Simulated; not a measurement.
Reaction (isomerisation): `FCO[SiH2]BCl` → `FCB(Cl)O[SiH3]`

Gas-phase electronic energies from the program, PBE0-D4/def2-TZVP geometries. CBS: MP2 limit from def2 TZ/QZ plus the TZ coupled-cluster correction, frozen cores. Functionals use def2-TZVPP. Each species was taken in one conformer, which may not be the lowest.

Task: Is it downhill or uphill in electronic energy at CCSD(T)/CBS, and by how much? (An estimate is asked.)

Result: Computed: Downhill: ΔE = -211.3 kJ/mol.

Task: What do these levels give: PBE-D4, B2PLYP, PBE, MP2/def2-TZVPP, HF/CBS(def2), CCSD/CBS(def2)? (Best estimate.)

Result: the program gave: PBE-D4 -198.3, B2PLYP -212.6, PBE -197.3, MP2/def2-TZVPP -218.2, HF/CBS(def2) -216.7, CCSD/CBS(def2) -212.6 kJ/mol.

Largest T1 diagnostic among the species: 0.013.

From PBE to PBE0 (25 % exact exchange), in def2-TZVPP and without D4, ΔE moves by −6.0 kJ/mol.

Wall-clock times of runs on species here: CCSD(T)/def2-TZVPP single point (2 runs), 3.1 to 3.9 min each. They ran on 4 threads of Arm Neoverse V2 or Intel Xeon Platinum 8259CL. Shared hosts; development build.
